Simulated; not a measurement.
Ideal-gas functions of `C[S][Zn][Cl]` at 500 K and 1 bar, from a frequency run at PBE0-D4/def2-TZVP.

Molar mass 147.95 g/mol, point group Cs (symmetry number 1), electronic degeneracy 1, moments of inertia 36.655, 410.639, 444.084 u Å². Harmonic wavenumbers (cm⁻¹, unscaled): 72, 93, 126, 183, 344, 485, 717, 964, 981, 1350, 1473, 1477, 3070, 3159, 3164.

Use S(trans) = R[1.5 ln M + 2.5 ln T − 1.1517]; rotational temperatures θ = 24.2544 K / I; S(rot) = R[ln(√π/σ · √(T³/θAθBθC)) + 1.5]; for each mode x = 1.438777 ν̃/T, S = R[x/(eˣ − 1) − ln(1 − e⁻ˣ)] and H = RT x/(eˣ − 1); 1 cm⁻¹ = 0.0119627 kJ/mol; R = 8.31446 J/(mol·K).

Problem. By hand: the entropy, in J/(mol·K).

Solution. Translation 181.9. Rotation: θ = 0.6617, 0.0591, 0.0546 K, giving 120.3. Vibration, mode by mode: 21.42, 19.30, 16.80, 13.74, 8.73, 6.19, 3.63, 2.07, 1.99, 0.85, 0.64, 0.63, 0.01, 0.01, 0.01, in all 96.0. Electronic 0.0. Sum 398.2 J/(mol·K).

Problem. By hand: H − E and G − E in kJ/mol, counted from the electronic energy.

Solution. Zero-point energy ½ × 17658 × 0.0119627 = 105.6; thermal vibration 21.9; translation, rotation and pV give 4 RT = 16.6. H − E = 144.1 kJ/mol, and G − E = 144.1 − 500 × 398.2/1000 = -55.0 kJ/mol.

Vibration gives 24 % of the entropy, 57.5 J/(mol·K) of it from the modes under 150 cm⁻¹: soft modes count most, and the harmonic formula is weakest for them. The sum counts one conformer and one mirror image; others add a mixing term.

Wall-clock times of runs on this molecule (7 atoms): PBE0-D4/def2-TZVP relaxation, 20 s; PBE0-D4/def2-TZVP vibrational analysis, 54 s. They ran on 4 threads of Intel Xeon 6975P-C. The hosts were shared, so the times are rough. The program was a development build.
